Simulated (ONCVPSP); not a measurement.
Tl ONCV: all-electron and pseudo phase curves

| Property | Result |
| --- | --- |
| Element | Tl |
| Generator | ONCVPSP 4.0.1 |
| Type | optimised norm-conserving Vanderbilt (ONCV) |
| Functional | LDA (Perdew-Wang 92) |
| Relativity | fully relativistic |
| Frozen core | [Kr] 4d10 4f14 |
| Valence charge | 21 |
| Reference configuration | 5s2 5p6 5d10 6s2 6p1 |
| Partial waves | 5s+6s: rc 1.65 bohr, ncon 4, nbas 8, qcut 6.2 1/bohr, 3 projectors, debl 3.8 Ha; 5p+6p: rc 1.30 bohr, ncon 3, nbas 7, qcut 8.4 1/bohr, 2 projectors; 5d: rc 1.40 bohr, ncon 4, nbas 8, qcut 7.3 1/bohr, 3 projectors, debl 1.1 Ha |
| Local potential | polynomial inside 1.10 bohr (lpopt 5, dvloc0 -1 Ha) |
| Core correction | Teter function, fcfact 4.75, rcfact 1.45 |

Open shells are filled in proportion to 2j + 1.

The phase is arctan(r·R′/R) of the radial function R(r), unwrapped; energies in Ha, scanned from -6 to 5 Ha. A pole is an energy at which the radial function vanishes at the test radius. The pseudo phase is shifted by a multiple of π to meet the all-electron one at the reference energy, and phase errors are pseudo minus all-electron; the curves can meet again beyond the range given. Levels narrower than the energy grid can be missing from the lists of poles.

| channel | radius (bohr) | reference energy (Ha) | poles, all-electron | poles, pseudo | unbroken range about the reference energy with phases within 0.05 rad | phase error 1 Ha above the reference energy (rad) |
| --- | --- | --- | --- | --- | --- | --- |
| s | 1.67 | -0.36 | -4.64, 4.91 | -4.64, 4.91 | the whole range | -0.000 |
| p3/2 | 1.32 | -0.08 | -0.64 | -0.64 | the whole range | -0.000 |
| p1/2 | 1.32 | -0.12 | -1.98 | -1.98 | the whole range | -0.000 |
| d5/2 | 1.42 | -0.54 | 1.87 | 1.87 | the whole range | +0.000 |
| d3/2 | 1.42 | -0.62 | 1.61 | 1.61 | the whole range | +0.000 |

Phases in the d5/2 channel:

```tsv
E (Ha)	all-electron	pseudo
-5.96	1.273	1.273
-5.40	1.246	1.246
-4.84	1.211	1.211
-4.28	1.164	1.164
-3.72	1.097	1.097
-3.16	0.993	0.993
-2.60	0.814	0.814
-2.04	0.463	0.463
-1.48	-0.181	-0.181
-0.92	-0.813	-0.813
-0.36	-1.155	-1.155
0.20	-1.333	-1.333
0.76	-1.441	-1.441
1.32	-1.514	-1.514
1.88	-1.571	-1.571
2.44	-1.620	-1.620
3.00	-1.665	-1.665
3.56	-1.711	-1.711
4.12	-1.763	-1.763
4.68	-1.827	-1.827
```

The ONCVPSP run behind this needed 7.8 s (wall time) on one thread (processor not recorded).
